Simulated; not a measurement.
Results of a calculation; reference values are marked as such.
The seaborgium ion Sg+, configuration [Rn] 5f13 6d4 7s2 (not the ground configuration). Level of theory: Dirac Kohn-Sham, LDA (Slater exchange, Perdew-Wang correlation), spin-unpolarised, spherical densities, finite nucleus; open shells are shared between the two j in proportion to 2j + 1; Fermi nuclear charge, rms radius 5.97 fm (estimated from 0.836 A^(1/3) + 0.57 fm) (a radial shooting solver on a logarithmic mesh with Libxc functionals).

Normalised radial functions P(r) = r R(r) (large component), r in bohr:

r,6p3/2,6d3/2
0.0006463,0.0010,0.0000
0.0008829,0.0018,0.0000
0.001206,0.0032,0.0001
0.001648,0.0056,0.0002
0.002251,0.0096,0.0003
0.003076,0.0163,0.0006
0.004202,0.0272,0.0012
0.00574,0.0443,0.0025
0.007842,0.0699,0.0050
0.01071,0.1052,0.0101
0.01452,0.1467,0.0197
0.01984,0.1862,0.0376
0.0271,0.1995,0.0677
0.03702,0.1516,0.1116
0.05058,0.0173,0.1606
0.0691,-0.1692,0.1844
0.09439,-0.2712,0.1330
0.129,-0.1230,-0.0220
0.1762,0.2233,-0.2059
0.2407,0.3621,-0.2282
0.3288,-0.0204,0.0218
0.4492,-0.5033,0.3297
0.6137,-0.3254,0.3033
0.8384,0.4412,-0.1234
1.145,0.9748,-0.5989
1.565,0.8751,-0.7950
2.138,0.4615,-0.6805
2.92,0.1468,-0.4211
3.99,0.0258,-0.1854
5.451,0.0021,-0.0529
7.446,0.0001,-0.0085

6p3/2: eigenvalue -47.012 eV, 4 radial nodes at r = 0.0521, 0.145, 0.325, 0.708 bohr, <r> = 1.41 bohr, 90 % of the charge inside 2.03 bohr. 6d3/2: eigenvalue -14.466 eV, 3 radial nodes at r = 0.124, 0.322, 0.778 bohr, <r> = 1.98 bohr, 90 % of the charge inside 3.01 bohr.

The calculation behind this took 0.18 s (wall time) on one thread (processor not recorded).
